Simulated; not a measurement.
Ds, 110 electrons, occupied as [Rn] 5f14 6d9 7s1 (a chosen configuration; the ground configuration is not known). Calculated with a radial shooting solver on a logarithmic mesh with Libxc functionals: scalar-relativistic Kohn-Sham, PBE, spin-polarised, spherical densities, finite nucleus; open shells are filled with parallel spins first (spin-orbit coupling, left out, can overturn this in heavy ions); Fermi nuclear charge, rms radius 6.05 fm (estimated from 0.836 A^(1/3) + 0.57 fm).

Unscreened Slater integrals over Kohn-Sham orbitals (hartree). They are taken over the spin-up orbitals.

\begin{tabular}{lr}
integral & value \\ \hline
F0(6d,6d) & 0.46885 \\
F2(6d,6d) & 0.24222 \\
F4(6d,6d) & 0.15961 \\
F0(6d,7s) & 0.38530 \\
G2(6d,7s) & 0.14182 \\
F0(6d,6p) & 0.55636 \\
F2(6d,6p) & 0.26052 \\
G1(6d,6p) & 0.28486 \\
G3(6d,6p) & 0.17831 \\
F0(6d,5f) & 0.60093 \\
F2(6d,5f) & 0.16722 \\
F4(6d,5f) & 0.081246 \\
G1(6d,5f) & 0.056889 \\
G3(6d,5f) & 0.050225 \\
G5(6d,5f) & 0.040245 \\
F0(7s,7s) & 0.34289 \\
F0(7s,6p) & 0.42239 \\
G1(7s,6p) & 0.045051 \\
F0(7s,5f) & 0.44132 \\
G3(7s,5f) & 0.016955 \\
F0(6p,6p) & 0.73053 \\
F2(6p,6p) & 0.39974 \\
F0(6p,5f) & 0.85732 \\
F2(6p,5f) & 0.34699 \\
G2(6p,5f) & 0.17118 \\
G4(6p,5f) & 0.13548 \\
F0(5f,5f) & 1.2003 \\
F2(5f,5f) & 0.61075 \\
F4(5f,5f) & 0.40667 \\
F6(5f,5f) & 0.30200 \\
\end{tabular}

Derived for the open shells (J is the average intra-shell exchange parameter used in DFT+U). 6d: Racah B = F2/49 - 5 F4/441 = 0.003134 hartree, C = 35 F4/441 = 0.01267 hartree, C/B = 4.04, F4/F2 = 0.659, J = (F2 + F4)/14 = 0.02870 hartree.

The calculation behind this took 0.4 s on one thread of Arm Neoverse V1. The host was shared with other jobs.
